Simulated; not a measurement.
Neutral mendelevium, configuration [Rn] 5f13 7s2. Calculated with a radial shooting solver on a logarithmic mesh with Libxc functionals: Dirac Kohn-Sham, BLYP, spin-unpolarised, spherical densities, finite nucleus; open shells fill j = l - 1/2 first; Fermi nuclear charge, rms radius 5.89 fm (estimated from 0.836 A^(1/3) + 0.57 fm).

Spin-orbit splittings of the eigenvalues, e(l+1/2) - e(l-1/2), with zeta = 2 splitting/(2l+1) and mean radii in bohr:

| shell | occ. | splitting (eV) | zeta (eV) | <r> j=l-1/2 | <r> j=l+1/2 |
|---|---|---|---|---|---|
| 2p | 6 | 6160 | 4106 | 0.03877 | 0.05030 |
| 3p | 6 | 1454 | 969.0 | 0.1188 | 0.1394 |
| 3d | 10 | 277.1 | 110.8 | 0.1195 | 0.1254 |
| 4p | 6 | 396.3 | 264.2 | 0.2712 | 0.3103 |
| 4d | 10 | 69.95 | 27.98 | 0.3037 | 0.3148 |
| 4f | 14 | 19.55 | 5.585 | 0.2971 | 0.3024 |
| 5p | 6 | 103.6 | 69.09 | 0.5724 | 0.6546 |
| 5d | 10 | 15.26 | 6.105 | 0.7140 | 0.7421 |
| 5f | 13 | 2.136 | 0.6102 | 1.072 | 1.123 |
| 6p | 6 | 15.48 | 10.32 | 1.376 | 1.679 |

Time and hardware: the run behind this took 0.22 s on one thread of Arm Neoverse V2. The host was shared, so the time is rough.
